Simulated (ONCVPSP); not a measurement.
Cutoff test, rubidium, ONCV

| Quantity | Value |
| --- | --- |
| Element | Rb (Z = 37) |
| Generator | ONCVPSP 4.0.1 |
| Type | optimised norm-conserving Vanderbilt (ONCV) |
| Functional | LDA (Perdew-Zunger) |
| Relativity | fully relativistic |
| Frozen core | [Ar] 3d10 |
| Valence charge | 9 |
| Reference configuration | 4s2 4p6 4d0.5 5s0.5 |
| Partial waves | 4s+5s: rc 2.55 bohr, ncon 3, nbas 7, qcut 4.8 1/bohr, 2 projectors; 4p: rc 1.60 bohr, ncon 4, nbas 8, qcut 6 1/bohr, 1 projector; 4d: rc 4.00 bohr, ncon 3, nbas 8, qcut 2.4 1/bohr, 2 projectors, debl 3.5 Ha |
| Local potential | polynomial inside 1.55 bohr (lpopt 1, dvloc0 6 Ha) |
| Core correction | Teter function, fcfact 4.5, rcfact 1.05 |

Open shells are filled in proportion to 2j + 1.

Question: For each optimised wave give the share of its norm inside rc, the residual kinetic energy above qcut (Ha) and the cutoffs (Ha) for errors of 10, 1, 0.1 and 0.01 mHa per electron.

Answer:

| wave | norm inside rc | residual KE | 10 mHa | 1 mHa | 0.1 mHa | 0.01 mHa |
| --- | --- | --- | --- | --- | --- | --- |
| 4s | 0.964 | 3.8e-07 | 2.3 | 5.1 | 8.0 | 9.5 |
| 5s | 0.056 | 3.9e-07 | 1.7 | 3.0 | 7.4 | 9.3 |
| 4p j=3/2 | 0.472 | 2.2e-04 | 5.8 | 14.8 | 27.4 | 75.2 |
| 4p j=1/2 | 0.497 | 2.4e-04 | 5.7 | 14.8 | 29.2 | 76.2 |
| 4d j=5/2 | 0.172 | 2.3e-04 | 1.4 | 2.4 | 4.7 | 20.3 |
| d projector 2 j=5/2 | 0.214 | 3.9e-01 | 6.6 | 12.9 | 24.5 | 47.4 |
| 4d j=3/2 | 0.178 | 2.5e-04 | 1.4 | 2.4 | 5.1 | 20.3 |
| d projector 2 j=3/2 | 0.214 | 4.0e-01 | 6.6 | 12.8 | 24.3 | 47.1 |

The occupied waves need 15 Ha and 29 Ha for 1 and 0.1 mHa. Note: no bound ghost flagged; GHOST(+) flagged for s at 40.4 eV, d5/2 at 93.5 eV, d3/2 at 93.8 eV. 1 of 4 tests not solved or not reliable.

The ONCVPSP run behind this took 5.4 s on one thread (processor not recorded).
